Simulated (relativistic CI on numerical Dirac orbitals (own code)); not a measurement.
# Pa35+: q coefficients and field-shift factors

These numbers are calculated, not measured: Dirac-Coulomb-Breit CI, separate exchange-only KLI orbitals for each configuration, derivatives by finite differences, unscaled Slater integrals, QED left out (own radial code, finite nucleus).

CI space (outside the closed core [Ar] 3d10 4p6): 4s2 4d10 4f10, 4s2 4d9 4f11, 4s2 4d10 4f8 5s2, 4s 4d10 4f11, 4d10 4f12. Levels of other configurations are missing.

With x = (α/α₀)² − 1 an excitation energy changes as ω = ω₀ + qx; K = 2q/ω₀ is the relative enhancement. Terms are leading LS components, so labels can repeat. The field-shift factor is F = δν/δ⟨r²⟩ for the transition from the lowest level.

Lowest level 4s2 4d10 4f10 5I_8.

| Level | ω₀ (cm⁻¹) | q (cm⁻¹) | K | F (GHz/fm²) |
| --- | --- | --- | --- | --- |
| 4s2 4d10 4f10 3G_5 | 49184.4 | -1034 | -0.042 | 0.913 |
| 4s2 4d10 4f10 3D_2 | 58294.2 | -3651 | -0.125 | 0.851 |
| 4s2 4d10 4f10 3H_6 | 71647.0 | 18530 | 0.517 | 3.08 |
| 4s2 4d10 4f10 5I_7 | 79070.7 | 83800 | 2.12 | 8.66 |
| 4s2 4d10 4f10 3F_4 | 87498.5 | 11670 | 0.267 | 2.82 |
| 4s2 4d10 4f10 3F_4 | 95232.2 | 10390 | 0.218 | 2.85 |
| 4s2 4d10 4f10 5I_8 | 110193.9 | 72790 | 1.32 | 8.48 |
| 4s2 4d10 4f10 5S_2 | 120639.7 | 39850 | 0.661 | 5.85 |
| 4s2 4d10 4f10 5F_5 | 121275.2 | 90370 | 1.49 | 10.1 |
| 4s2 4d10 4f10 3G_4 | 128305.9 | 80210 | 1.25 | 9.39 |
| 4s2 4d10 4f10 5G_6 | 128372.0 | 87580 | 1.36 | 10 |
| 4s2 4d10 4f10 5F_3 | 136346.3 | 84530 | 1.24 | 9.91 |
| 4s2 4d10 4f10 3D_1 | 138510.9 | 82250 | 1.19 | 9.75 |
| 4s2 4d10 4f10 3L_9 | 138831.4 | 74440 | 1.07 | 9.31 |
| 4s2 4d10 4f10 3F_2 | 143344.4 | 66660 | 0.93 | 8.56 |
| 4s2 4d10 4f10 5G_5 | 147019.4 | 91990 | 1.25 | 10.8 |
| 4s2 4d10 4f10 3I_7 | 151644.7 | 86520 | 1.14 | 10.5 |
| 4s2 4d10 4f10 3M_10 | 160048.9 | 76280 | 0.953 | 9.99 |
| 4s2 4d10 4f10 5D_4 | 161415.2 | 91350 | 1.13 | 11.1 |
| 4s2 4d10 4f10 3F_3 | 163351.1 | 85720 | 1.05 | 10.6 |
| 4s2 4d10 4f10 3K_6 | 172800.2 | 93300 | 1.08 | 11.5 |
| 4s2 4d10 4f10 3I_5 | 180290.7 | 87690 | 0.973 | 11.2 |
| 4s2 4d10 4f10 3P_0 | 183220.5 | 48730 | 0.532 | 7.99 |

At this charge energies of transitions that change n are usually good to better than 1 %, and those within a shell (Δn = 0) to a few per cent. Terms inside the open d or f shell come out 10 to 20 % too wide with unscaled integrals.
